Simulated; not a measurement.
PBE against CCSD(T) for K(OH). Each level is taken at its own relaxed geometries (where no basis is named, def2-TZVP; correlated levels with the program's default frozen cores; DFT functionals carry a dispersion term only where D3 is named; B3LYP without a tag has the VWN-RPA local term).

The structure compared is the lowest at CCSD(T) among those that both levels reach and that pass the checks made (modes over 15 cm⁻¹, clear bonding, no singlet with degenerate open orbitals and, where defined, T1 under 0.022 for singlets or 0.03 for open shells and <S²> within 0.1 of the pure value). Its geometry at CCSD(T):

```xyz
3

K     -1.2401    -0.8431    -1.0123
O      0.2915     0.1982     0.2380
H      0.9485     0.6449     0.7743
```
Charge 0, spin multiplicity 1.

```
quantity                                              B3LYP/6-31G*  HF/6-31G*    PBE  r2SCAN  B3LYP (VWN5)   PBE0  CCSD(T)  PBE − CCSD(T)
----------------------------------------------------  ------------  ---------  -----  ------  ------------  -----  -------  -------------
mean O–H bond of the singlet (Å)                             0.965      0.944  0.966   0.958         0.958  0.954    0.959         +0.007
mean O–K bond of the singlet (Å)                             2.168      2.211  2.216   2.217         2.223  2.209    2.235         -0.018
highest mode of the singlet (cm⁻¹)                            3812       4149   3787    3882          3875   3949     3881            -95
harmonic zero-point energy of the singlet (kcal/mol)          7.16       7.74   6.95    7.29          7.20   7.32     7.29          -0.33
```

Singlets are unrestricted at B3LYP/6-31G*, HF/6-31G*, PBE, r2SCAN, B3LYP (VWN5), PBE0, CCSD(T). CCSD(T) started from a stationary point reached with PBE0/def2-TZVP. Only some starts were tried; other isomers or loose complexes may lie lower. Multiplicity 3 is left out (unconverged or unlike at the two levels, or too high above the lowest end found). Multiplicity 5 is left out (unconverged or unlike at the two levels, or too high above the lowest end found). Modes are matched by rank, not by symmetry. 

CCSD(T) is a level with limits of its own, so these are differences from it and not errors. Atoms up to krypton are treated without relativity. Differences are taken before rounding.
CCSD(T): Frozen core orbitals: 6, fewer than the noble-gas cores hold.
Bonds are judged by distance (1.2 times the sum of covalent radii, 1.32 for bridging hydrogen, 1.5 where pieces are held stiffly; atoms across a flat four-ring of two O, N, S or halogen bridges, and doubly bridged s-block atoms, are not joined).
